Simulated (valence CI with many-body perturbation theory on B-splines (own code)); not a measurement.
## E1 transitions of Ac VII

Computed by configuration interaction combined with many-body perturbation theory (CI+MBPT): five valence electrons over a frozen Dirac-Fock core [Xe] 4f14 5d10, radial functions for each j: 9 s, 9 p, 8 d, 6 f, 3 g, 1 h, with the one-electron correlation potential Σ1 (screened to all orders), the two-electron term Σ2, the three-electron term Σ3, Breit, model QED; selected single and double excitations, second order for the rest, scaled by the run's own slope (own B-spline code, finite nucleus).

With an open or low-lying f shell, different configurations can be misplaced against each other by up to about 5,000 cm⁻¹. No measured levels were compared; by estimate levels hold to about 250 cm⁻¹ or 0.2 % of their energy and the worst to 1 %, as in measured heavy ions of charge 2 to 7; those with d or f electrons hold less well. Core correlation moves these levels by up to 12000 cm⁻¹, and in measured spectra 5 to 20 % of such shifts remained as error; rates that hang on mixing are uncertain with them. Among the levels kept, up to 470 cm⁻¹ of a level comes from second order outside the variational space, and about a tenth of that is noise between levels of different J, which matters for small intervals.

Lines 1 to 50 of 192 in falling wavelength, among levels below 277220 cm⁻¹, chosen from the strongest by gf and those to the six lowest levels. Wavelengths and rates use the calculated energies, so an error of 400 cm⁻¹ moves a line at 1722 nm by 6.9 % and its rate by three times that or more. Electric multipoles are in the length gauge, E1 and E2 with the static RPA response of the core. Weak lines are less certain than strong ones. Lines between different terms over intervals too small for the method are left out, as are lines whose strength nearly cancels. The highest levels of a list are the least certain.

Levels are named by their leading jj configuration (3d3/2^4 stands for four electrons in 3d with j = 3/2), which in mixed levels can hold well under half, so a name can repeat and another be missing. Letters in brackets count levels of one name in rising energy.

```csv
λ vac (nm),Upper,Lower,A (s⁻¹),S (a.u.) with core polarisation,S without
1722,(6s^2 6p1/2^2 6d5/2) J=5/2,(5f7/2 6s^2 6p1/2 6p3/2) J=7/2 [a],1.48e+04,2.24e-01,2.75e-01
1123,(6s^2 6p1/2 6p3/2 6d5/2) J=5/2 [b],(5f5/2 6s^2 6p3/2^2) J=7/2,4.27e+04,1.79e-01,2.18e-01
1116,(6s 6p1/2^2 6p3/2^2) J=3/2,(5f5/2 6s^2 6p1/2 6p3/2) J=5/2 [b],9.27e+04,2.55e-01,3.21e-01
860.3,(5f7/2 6s^2 6p1/2 6p3/2) J=7/2 [a],(6s 6p1/2^2 6p3/2^2) J=5/2,5.45e+04,1.37e-01,1.73e-01
686.2,(6s^2 6p1/2 6p3/2 6d5/2) J=3/2 [c],(5f5/2 6s^2 6p3/2^2) J=5/2,1.30e+05,8.32e-02,1.02e-01
460.7,(6s 6p1/2^2 6p3/2^2) J=3/2,(5f5/2 6s^2 6p1/2 6p3/2) J=5/2 [a],1.33e+06,2.57e-01,3.15e-01
424.4,(6s^2 6p1/2 6p3/2 6d3/2) J=5/2 [a],(5f7/2 6s^2 6p1/2 6p3/2) J=5/2 [b],2.40e+05,5.44e-02,6.70e-02
377.4,(5f5/2 6s^2 6p1/2 6p3/2) J=7/2 [b],(6s 6p1/2^2 6p3/2^2) J=5/2,1.83e+05,3.90e-02,4.86e-02
350.9,(6s^2 6p1/2 6p3/2 6d5/2) J=3/2 [a],(5f7/2 6s^2 6p1/2 6p3/2) J=3/2,1.31e+06,1.12e-01,1.35e-01
323.9,(6s^2 6p1/2 6p3/2 6d3/2) J=3/2 [a],(5f5/2 6s^2 6p1/2 6p3/2) J=1/2,4.96e+05,3.32e-02,4.05e-02
307.8,(6s^2 6p1/2 6p3/2 6d3/2) J=5/2 [a],(5f5/2 6s^2 6p1/2 6p3/2) J=3/2 [b],4.08e+05,3.53e-02,4.33e-02
304.3,(6s^2 6p1/2 6p3/2 6d3/2) J=3/2 [a],(5f5/2 6s^2 6p1/2 6p3/2) J=3/2 [b],2.47e+06,1.38e-01,1.68e-01
286.8,(6s^2 6p1/2 6p3/2 6d5/2) J=5/2 [a],(5f7/2 6s^2 6p1/2 6p3/2) J=5/2 [b],5.03e+06,3.51e-01,4.21e-01
286.7,(6s^2 6p1/2 6p3/2 6d3/2) J=7/2,(5f5/2 6s^2 6p1/2 6p3/2) J=7/2 [b],6.08e+05,5.66e-02,6.89e-02
285.2,(6s^2 6p1/2 6p3/2 6d3/2) J=7/2,(5f7/2 6s^2 6p1/2 6p3/2) J=9/2 [c],1.70e+06,1.55e-01,1.87e-01
276.9,(6s^2 6p1/2 6p3/2 6d3/2) J=5/2 [a],(5f5/2 6s^2 6p1/2 6p3/2) J=5/2 [b],4.95e+06,3.11e-01,3.78e-01
274.0,(6s^2 6p1/2 6p3/2 6d3/2) J=3/2 [a],(5f5/2 6s^2 6p1/2 6p3/2) J=5/2 [b],2.19e+06,8.89e-02,1.05e-01
272.4,(6s^2 6p1/2 6p3/2 6d5/2) J=3/2 [a],(5f5/2 6s^2 6p1/2 6p3/2) J=3/2 [b],2.13e+06,8.50e-02,1.04e-01
251.4,(6s^2 6p1/2 6p3/2 6d5/2) J=5/2 [a],(5f5/2 6s^2 6p1/2 6p3/2) J=7/2 [b],1.02e+06,4.79e-02,5.61e-02
249.5,(6s^2 6p1/2 6p3/2 6d3/2) J=5/2 [a],(5f7/2 6s^2 6p1/2 6p3/2) J=5/2 [a],1.83e+06,8.41e-02,9.99e-02
247.2,(6s^2 6p1/2 6p3/2 6d3/2) J=3/2 [a],(5f7/2 6s^2 6p1/2 6p3/2) J=5/2 [a],2.09e+06,6.22e-02,7.34e-02
241.4,(6s^2 6p1/2^2 7s) J=1/2,(5f5/2 6s^2 6p1/2 6p3/2) J=3/2 [a],3.98e+06,5.53e-02,6.62e-02
241.0,(6s^2 6p1/2 6p3/2 6d3/2) J=7/2,(5f7/2 6s^2 6p1/2 6p3/2) J=7/2 [b],4.02e+06,2.22e-01,2.63e-01
239.3,(6s 6p1/2^2 6p3/2^2) J=5/2,(5f7/2 6s^2 6p1/2^2) J=7/2,3.23e+07,1.31e+00,1.54e+00
235.1,(6s^2 6p1/2 6p3/2 6d3/2) J=7/2,(5f5/2 6s^2 6p1/2 6p3/2) J=5/2 [b],1.98e+06,1.02e-01,1.25e-01
228.3,(6s^2 6p1/2 6p3/2 6d5/2) J=5/2 [a],(5f5/2 6s^2 6p1/2 6p3/2) J=3/2 [b],1.46e+06,5.16e-02,6.29e-02
225.7,(6s^2 6p1/2 6p3/2 6d5/2) J=3/2 [a],(5f7/2 6s^2 6p1/2 6p3/2) J=5/2 [a],5.30e+07,1.20e+00,1.42e+00
225.7,(6s^2 6p1/2 6p3/2 6d5/2) J=7/2 [a],(5f7/2 6s^2 6p1/2 6p3/2) J=7/2 [b],3.59e+06,1.63e-01,1.92e-01
224.9,(6s^2 6p1/2^2 6d3/2) J=3/2,(6s^2 6p3/2^3) J=3/2,3.49e+04,7.84e-04,1.24e-03
224.5,(6s^2 6p1/2 6p3/2 6d5/2) J=9/2,(5f5/2 6s^2 6p1/2 6p3/2) J=7/2 [b],4.93e+05,2.75e-02,3.49e-02
223.6,(6s^2 6p1/2 6p3/2 6d5/2) J=9/2,(5f7/2 6s^2 6p1/2 6p3/2) J=9/2 [c],2.23e+06,1.23e-01,1.43e-01
222.7,(6s^2 6p1/2 6p3/2 6d3/2) J=3/2 [a],(5f5/2 6s^2 6p1/2 6p3/2) J=3/2 [a],1.31e+07,2.86e-01,3.34e-01
222.5,(6s^2 6p1/2^2 6d3/2) J=3/2,(5f5/2 6s^2 6p1/2^2) J=5/2,1.10e+08,2.39e+00,2.81e+00
220.5,(6s^2 6p1/2 6p3/2 6d5/2) J=7/2 [a],(5f5/2 6s^2 6p1/2 6p3/2) J=5/2 [b],1.09e+06,4.62e-02,5.62e-02
217.5,(6s^2 6p1/2 6p3/2 6d3/2) J=1/2 [a],(5f5/2 6s^2 6p1/2 6p3/2) J=3/2 [a],9.91e+07,1.01e+00,1.18e+00
215.5,(6s^2 6p1/2 6p3/2 6d5/2) J=5/2 [a],(5f7/2 6s^2 6p1/2 6p3/2) J=7/2 [b],4.95e+07,1.47e+00,1.71e+00
211.2,(6s^2 6p1/2 6p3/2 6d3/2) J=3/2 [b],(5f7/2 6s^2 6p1/2 6p3/2) J=5/2 [b],8.89e+06,1.65e-01,1.93e-01
208.4,(6s^2 6p1/2 6p3/2 6d3/2) J=7/2,(5f7/2 6s^2 6p1/2 6p3/2) J=9/2 [b],1.35e+07,4.82e-01,5.61e-01
208.4,(6s^2 6p1/2 6p3/2 6d3/2) J=5/2 [b],(5f5/2 6s^2 6p1/2 6p3/2) J=7/2 [b],7.39e+06,1.98e-01,2.32e-01
208.3,(6s^2 6p1/2 6p3/2 6d3/2) J=1/2 [b],(5f7/2 6s^2 6p1/2 6p3/2) J=3/2,3.72e+07,3.32e-01,3.92e-01
205.9,(6s 6p1/2^2 6p3/2^2) J=5/2,(6s^2 6p3/2^3) J=3/2,1.36e+05,3.53e-03,5.22e-03
205.1,(6s^2 6p1/2 6p3/2 6d5/2) J=3/2 [a],(5f5/2 6s^2 6p1/2 6p3/2) J=3/2 [a],1.21e+06,2.06e-02,2.49e-02
204.6,(6s^2 6p1/2 6p3/2 6d3/2) J=5/2 [a],(5f5/2 6s^2 6p1/2 6p3/2) J=5/2 [a],7.90e+06,2.00e-01,2.30e-01
204.0,(6s 6p1/2^2 6p3/2^2) J=5/2,(5f5/2 6s^2 6p1/2^2) J=5/2,2.49e+06,6.25e-02,7.58e-02
203.1,(6s^2 6p1/2 6p3/2 6d3/2) J=3/2 [a],(5f5/2 6s^2 6p1/2 6p3/2) J=5/2 [a],8.59e+07,1.42e+00,1.66e+00
199.1,(6s^2 6p1/2 6p3/2 6d3/2) J=5/2 [a],(5f5/2 6s^2 6p1/2 6p3/2) J=7/2 [a],1.10e+08,2.57e+00,2.97e+00
198.5,(6s^2 6p1/2 6p3/2 6d3/2) J=7/2,(5f7/2 6s^2 6p1/2 6p3/2) J=9/2 [a],9.82e+07,3.04e+00,3.51e+00
198.3,(6s^2 6p1/2 6p3/2 6d5/2) J=3/2 [b],(5f7/2 6s^2 6p1/2 6p3/2) J=5/2 [b],2.71e+07,4.17e-01,4.85e-01
196.9,(6s^2 6p1/2 6p3/2 6d5/2) J=7/2 [a],(5f7/2 6s^2 6p1/2 6p3/2) J=9/2 [b],1.05e+08,3.16e+00,3.65e+00
195.5,(6s^2 6p1/2 6p3/2 6d5/2) J=9/2,(5f7/2 6s^2 6p1/2 6p3/2) J=11/2,1.40e+08,5.18e+00,5.95e+00
```

The run behind this took 12 min on one thread of Intel Xeon at 2.3 GHz. The host was shared, so the time is rough.
